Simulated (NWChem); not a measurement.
Species: CH$_{6}$AsBO; SMILES COB[AsH2]

```xyz
10

B      0.5463    -0.6550    -0.0518
As    -0.0529     1.2871     0.0366
H     -1.2637     1.1286    -0.8689
H      0.8759     1.7502    -1.0752
H      1.7312    -0.9311    -0.0502
O     -0.3750    -1.6262    -0.0013
C     -0.0550    -2.9967     0.0498
H     -0.4724    -3.4315     0.9706
H     -0.5116    -3.5067    -0.8119
H      1.0352    -3.1586     0.0331
```
Atoms are numbered in this order, from 1.

Coordinates come from a PBE0/def2-SVP optimisation.

Task: Give the principal values of the shielding tensors (ppm) of B1, As2, O6, C7 from PBE/pcSseg-1, GIAO (NWChem), with their diamagnetic and paramagnetic parts as GIAO splits them.

Result: 
| atom | σ11 | σ22 | σ33 | isotropic | diamagnetic | paramagnetic |
|---|---|---|---|---|---|---|
| B1 | -21.2 | 45.0 | 81.8 | 35.2 | 194.8 | -159.6 |
| As2 | 1660.3 | 1738.6 | 1929.6 | 1776.2 | 2877.6 | -1101.4 |
| O6 | -113.8 | 86.2 | 338.6 | 103.7 | 394.5 | -290.8 |
| C7 | 70.9 | 88.4 | 177.9 | 112.4 | 246.9 | -134.5 |
